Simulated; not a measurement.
**Nudged elastic band run: ClH₃OSn**

The input (input.yaml):

```yaml
crystal:
  periodic: [false, false, false]
  atoms:
    - { symbol: Sn, position_ang: [0.18698, 0.005995, 0.331878] }
    - { symbol: H, position_ang: [-0.032131, -0.11116, 2.031901] }
    - { symbol: O, position_ang: [2.099427, -0.038913, -0.149845] }
    - { symbol: H, position_ang: [2.543213, -0.828616, 0.218113] }
    - { symbol: H, position_ang: [-0.393918, 1.383329, -0.492558] }
    - { symbol: Cl, position_ang: [-0.818171, -1.909536, -0.576188] }
basis:
  gaussian: { orbitals: def2-SVP }
hamiltonian:
  xc: lda
neb:
  order_check: false
  images: 7
  f_tol: 0.05
  max_iterations: 60
  final_atoms:
    - { symbol: Sn, position_ang: [-0.70766335, 0.37063239, 0.35734735] }
    - { symbol: H, position_ang: [1.62283423, -0.43056382, 1.72778539] }
    - { symbol: O, position_ang: [1.53656707, -0.05962232, 0.82434514] }
    - { symbol: H, position_ang: [1.43809865, -0.86819528, 0.22456463] }
    - { symbol: H, position_ang: [-0.1302764, 1.29197106, -1.06379778] }
    - { symbol: Cl, position_ang: [-0.1741602, -1.80312303, -0.70694373] }
  initial_path:
    images:
      - { positions_ang: [[0.18698, 0.005995, 0.331878], [-0.032131, -0.11116, 2.031901], [2.099427, -0.038913, -0.149845], [2.543213, -0.828616, 0.218113], [-0.393918, 1.383329, -0.492558], [-0.818171, -1.909536, -0.576188]] }
      - { positions_ang: [[0.13926095, 0.0028355, 0.24968225], [0.24682554, -0.08716197, 1.92627913], [2.08986244, -0.02449126, 0.04663672], [2.50602541, -0.8528306, 0.28950264], [-0.50723891, 1.38958131, -0.50778961], [-0.88933542, -1.92683398, -0.64101015]] }
      - { positions_ang: [[0.09154189, -0.000324, 0.16748651], [0.52578209, -0.06316394, 1.82065726], [2.08029787, -0.01006953, 0.24311845], [2.46883782, -0.8770452, 0.36089229], [-0.62055982, 1.39583362, -0.52302121], [-0.96049985, -1.94413196, -0.7058323]] }
      - { positions_ang: [[0.04382284, -0.0034835, 0.08529076], [0.80473863, -0.03916591, 1.71503539], [2.07073331, 0.00435221, 0.43960017], [2.43165023, -0.9012598, 0.43228193], [-0.73388073, 1.40208593, -0.53825282], [-1.03166427, -1.96142993, -0.77065444]] }
      - { positions_ang: [[-0.00389622, -0.006643, 0.00309502], [1.08369518, -0.01516788, 1.60941352], [2.06116874, 0.01877395, 0.6360819], [2.39446264, -0.9254744, 0.50367158], [-0.84720165, 1.40833825, -0.55348442], [-1.10282869, -1.97872791, -0.83547659]] }
      - { positions_ang: [[-0.179838, 0.08767585, 0.0916581], [1.21847994, -0.11901686, 1.63900649], [1.93001832, -0.00082512, 0.68314771], [2.15537164, -0.91115462, 0.43389484], [-0.66797033, 1.37924645, -0.68106276], [-0.87066157, -1.93482669, -0.80334337]] }
      - { positions_ang: [[-0.35577979, 0.18199469, 0.18022118], [1.3532647, -0.22286585, 1.66859945], [1.7988679, -0.02042419, 0.73021352], [1.91628065, -0.89683484, 0.36411811], [-0.48873902, 1.35015466, -0.8086411], [-0.63849445, -1.89092547, -0.77121016]] }
      - { positions_ang: [[-0.53172157, 0.27631354, 0.26878427], [1.48804947, -0.32671484, 1.69819242], [1.66771748, -0.04002325, 0.77727933], [1.67718965, -0.88251506, 0.29434137], [-0.30950771, 1.32106286, -0.93621944], [-0.40632732, -1.84702425, -0.73907694]] }
      - { positions_ang: [[-0.70766335, 0.37063239, 0.35734735], [1.62283423, -0.43056382, 1.72778539], [1.53656707, -0.05962232, 0.82434514], [1.43809865, -0.86819528, 0.22456463], [-0.1302764, 1.29197106, -1.06379778], [-0.1741602, -1.80312303, -0.70694373]] }
```

Launched with:

```bash
$ dft run input.yaml --threads 1 --pin off --max-ram 2048MiB --backend cpu --events-out ev --progress --plain --runs-dir out
```

Output, in part (warnings, iteration lines, the closing report on the highest movable image, with atoms numbered from 0):

```
NEB end point (image 0): max|allowed force component| = 1.111e-2 eV/Å (the criterion of neb.relax_end_points is 1.000e-2)
NEB end point (image 8): max|allowed force component| = 2.296e-2 eV/Å (the criterion of neb.relax_end_points is 1.000e-2)
NEB iter   1: max|band force component| = 4.503e0 eV/Å  barrier→ = 2.3156 eV  barrier← = 2.9226 eV  Δτ_max = 0.1937 Å  (247 SCF iters)
NEB iter   2: max|band force component| = 1.270e0 eV/Å  barrier→ = 1.7472 eV  barrier← = 2.3542 eV  Δτ_max = 0.2000 Å  (223 SCF iters)
NEB iter   3: max|band force component| = 1.560e0 eV/Å  barrier→ = 1.4911 eV  barrier← = 2.0982 eV  Δτ_max = 0.1031 Å  (206 SCF iters)
NEB iter   4: max|band force component| = 1.737e0 eV/Å  barrier→ = 1.3695 eV  barrier← = 1.9766 eV  Δτ_max = 0.0505 Å  (189 SCF iters)
NEB iter   5: max|band force component| = 7.702e-1 eV/Å  barrier→ = 1.3609 eV  barrier← = 1.9680 eV  CI = image 3  Δτ_max = 0.1002 Å  (187 SCF iters)
NEB iter   6: max|band force component| = 3.073e-1 eV/Å  barrier→ = 1.4761 eV  barrier← = 2.0832 eV  CI = image 3  Δτ_max = 0.0598 Å  (201 SCF iters)
NEB iter   7: max|band force component| = 2.000e-1 eV/Å  barrier→ = 1.4738 eV  barrier← = 2.0808 eV  CI = image 3  Δτ_max = 0.0245 Å  (189 SCF iters)
NEB iter   8: max|band force component| = 8.258e-2 eV/Å  barrier→ = 1.4706 eV  barrier← = 2.0777 eV  CI = image 3  Δτ_max = 0.0722 Å  (187 SCF iters)
NEB iter   9: max|band force component| = 7.366e-2 eV/Å  barrier→ = 1.4674 eV  barrier← = 2.0744 eV  CI = image 3  Δτ_max = 0.0195 Å  (184 SCF iters)
NEB iter  10: max|band force component| = 3.992e-2 eV/Å  barrier→ = 1.4668 eV  barrier← = 2.0739 eV  CI = image 3  Δτ_max = 0.0000 Å  (374 SCF iters)
Total energy: -20378.71466114 eV, -748.9039506081 hartree
Atom 0 at    -0.170643     0.100158     0.389454 Å, force     0.018430     0.013587     0.014214 eV/Å
Atom 1 at     0.928326    -0.136879     1.739600 Å, force    -0.011967     0.000140    -0.026427 eV/Å
Atom 2 at     1.950164    -0.003385     0.460648 Å, force    -0.009669     0.000178     0.005761 eV/Å
Atom 3 at     2.236366    -0.918464     0.241481 Å, force     0.001909     0.004641     0.000217 eV/Å
Atom 4 at    -0.599924     1.349937    -0.737375 Å, force     0.006427    -0.015559     0.008442 eV/Å
Atom 5 at    -0.758889    -1.890268    -0.730507 Å, force    -0.005131    -0.002986    -0.002208 eV/Å
Dipole moment:    -0.036827     0.118719     0.191919 e Å
```

It converged. A vibrational analysis at the climbing image gives one clearly imaginary mode, 1019i cm⁻¹: a first-order saddle point. The orbitals stay closed-shell, which can raise the energy where a bond breaks towards radicals; this wasn't checked here.

Final band (atoms are numbered from 1 in the order of the input):

```
image  path coordinate (Å)  energy (kJ/mol)  Sn1–H2 (Å)  H2–O3 (Å)
    0                 0.00              0.0        1.72       3.05
    1                 0.47             17.6        1.71       2.69
    2                 0.93             84.0        1.70       2.17
    3                 1.40            141.5        1.76       1.64
    4                 1.77             77.4        1.90       1.22
    5                 2.14            -13.0        2.26       1.00
    6                 2.51            -36.5        2.57       0.98
    7                 2.88            -50.8        2.74       0.98
    8                 3.25            -58.6        2.82       0.98
```

The run took 92 s on 1 thread of Arm Neoverse V1 (shared host), peak memory 0.12 GiB.
